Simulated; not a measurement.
Species: Am3+. Configuration: [Rn] 5f4 7s2 (not the ground configuration). All-electron calculation, Dirac Kohn-Sham, PBE, spin-unpolarised, spherical densities, finite nucleus; open shells fill j = l - 1/2 first; Fermi nuclear charge, rms radius 5.9048 fm. Program: a radial shooting solver on a logarithmic mesh with Libxc functionals.

Spin-orbit splittings of the eigenvalues, e(l+1/2) - e(l-1/2), with zeta = 2 splitting/(2l+1) and mean radii in bohr:

shell  occ.  splitting (eV)  zeta (eV)  <r> j=l-1/2  <r> j=l+1/2
2p        6            4494       2996      0.04333      0.05398
3p        6            1044      696.1       0.1314       0.1505
3d       10           208.0      83.20       0.1295       0.1351
4p        6           276.7      184.5       0.3015       0.3387
4d       10           50.36      20.15       0.3341       0.3451
4f       14           13.49      3.855       0.3312       0.3366
5p        6           68.35      45.57       0.6483       0.7267
5d       10           10.31      4.125       0.8025       0.8292
5f        4           1.456     0.4159        1.145        1.168
6p        6           12.78      8.517        1.467        1.667
6d        0           1.254     0.5017        2.180        2.259
7p        0           2.452      1.635        3.344        3.704

Timing: the run behind this took 0.28 s of wall time on one thread (processor not recorded).
